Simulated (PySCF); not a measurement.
Calculation: ωB97X-D3(BJ)/def2-TZVP // B3LYP-D3(BJ)/def2-TZVP run with PySCF. Isolated molecules, 0 K electronic values unless said otherwise. One relaxed conformer stands for a flexible species; it need not be the lowest. Excitations are Tamm–Dancoff values on a coarser integration grid. The basis has no diffuse functions, so Rydberg states are missing or too high.

Reference species (SMILES): `C#C[S@@](C)=O` (neutral, multiplicity 1).

```json
{
  "T1 excitation (TDA)": "4.62 eV",
  "S1–T1 gap (TDA)": "0.51 eV",
  "HOMO": "-9.48 eV"
}
```

Changed species: `C#CC(=O)O` (X = carboxy; the reference has X = methylsulfinyl).

Q: Predict the effect on the T1 excitation (TDA), S1–T1 gap (TDA) and HOMO.

A: the T1 excitation (TDA) rises by 0.11 eV, to 4.73 eV; the S1–T1 gap (TDA) decreases by 0.09 eV, to 0.42 eV; the HOMO drops by 1.52 eV, to -11.00 eV.
